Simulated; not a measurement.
Q: Calculated with a radial shooting solver on a logarithmic mesh with Libxc functionals: Dirac Kohn-Sham, PBE, spin-unpolarised, spherical densities, finite nucleus; open shells are shared between the two j in proportion to 2j + 1; Fermi nuclear charge, rms radius of each element as measured or else 0.836 A^(1/3) + 0.57 fm. Each species is in its NIST ground configuration. Rank Md2+, U2+, Pu2+, Cm2+, No2+, Pa2+, Cf2+, Bk2+, Es2+, Th2+, Am2+, Np2+, Fm2+, Lr2+, Ac2+ by Delta-SCF ionisation energy (eV), largest first.

A: No2+ 28.348, Md2+ 27.611, Fm2+ 26.842, Es2+ 26.041, Cf2+ 25.204, Bk2+ 24.330, Cm2+ 23.414, Am2+ 22.452, Lr2+ 21.827, Pu2+ 21.439, Np2+ 20.364, U2+ 19.217, Pa2+ 17.851, Th2+ 17.505, Ac2+ 17.490.

Run times: 30 timed runs behind this took 0.19 to 0.24 s of wall time each (median 0.21 s), on one thread (processor not recorded).
